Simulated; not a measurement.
Relaxation path of C2H4N (intended: SMILES [CH2]N=C) (bond C3-H7 stretched by 1.4 A). Level of theory: CAM-B3LYP/def2-TZVP, unrestricted.

SMILES: C=N[CH2]
```xyz
7

C      1.1688     0.0904    -0.4062
N      0.0454     0.6958    -0.2409
C     -1.1118     0.2993     0.1639
H      1.2620    -0.9865    -0.5399
H      2.0562     0.6924    -0.4935
H     -1.9624     0.9159    -0.0711
H     -1.4580    -1.7073     1.5879
```
Charge 0, spin multiplicity 2.

Energy above the end point at the optimiser's evaluations (trial steps that it rejected included):

```
evaluation | kcal/mol
        1 | ############################## 98.49
        2 | ########################### 90.15
        3 | ######################### 81.94
        4 | ##################### 68.64
        5 | ############## 45.78
        6 | ##### 17.60
        7 | ### 10.62
        8 | # 3.83
        9 |  1.39
       10 |  0.35
       11 |  0.02
       12 |  0.00
       13 |  0.00
       14 |  0.00
```

Distances along the way (Å):

```json
[
 {"evaluation": "1", "C3–H7": "2.48", "C1–N2": "1.29", "N2–C3": "1.29"},
 {"evaluation": "3", "C3–H7": "2.10", "C1–N2": "1.30", "N2–C3": "1.27"},
 {"evaluation": "6", "C3–H7": "1.27", "C1–N2": "1.29", "N2–C3": "1.28"},
 {"evaluation": "8", "C3–H7": "1.07", "C1–N2": "1.29", "N2–C3": "1.30"},
 {"evaluation": "11", "C3–H7": "1.09", "C1–N2": "1.31", "N2–C3": "1.31"},
 {"evaluation": "14", "C3–H7": "1.09", "C1–N2": "1.31", "N2–C3": "1.31"}
]
```

Outcome: the intended bonds are there; minimum (C2v). <S²> = 0.79.
